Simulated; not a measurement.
Excited configurations of Lr II: one electron is placed in a higher orbital outside [Rn] 5f14 7s1. The ground configuration is [Rn] 5f14 7s2. Method: scalar-relativistic Kohn-Sham, PBE, spin-polarised, spherical densities, point nucleus; open shells are filled with parallel spins first (spin-orbit coupling, left out, can overturn this in heavy ions); computed with a radial shooting solver on a logarithmic mesh with Libxc functionals. Excitation = E - E(ground); binding = E(ion) - E, where the ion is the core of charge +2; n* = 2/sqrt(2 binding) in atomic units, and the quantum defect is n - n*.

outer orbital  excitation (eV)  binding (eV)     n*  quantum defect  eigenvalue (eV)  <r> (bohr)
6d                       2.910        11.700  2.157           3.843           -7.830       2.737
7p                       5.065         9.545  2.388           4.612           -7.257       4.282
7d                       9.583         5.027  3.290           3.710           -3.789       7.157

Estimate the row for 7f.

Answer. excitation (eV) 12.027; binding (eV) 2.582; n* 4.591; quantum defect 2.409; eigenvalue (eV) -1.947; <r> (bohr) 13.82. The Delta-SCF ionisation energy is 14.609 eV (NIST Atomic Spectra Database: 14.54 eV, theoretical). Self-interaction in the functional shifts the binding energies and quantum defects, so they are the method's values and not measured ones.

Run times: 6 timed runs behind this took 0.53 to 0.66 s of wall time each (median 0.56 s), on one thread (processor not recorded).
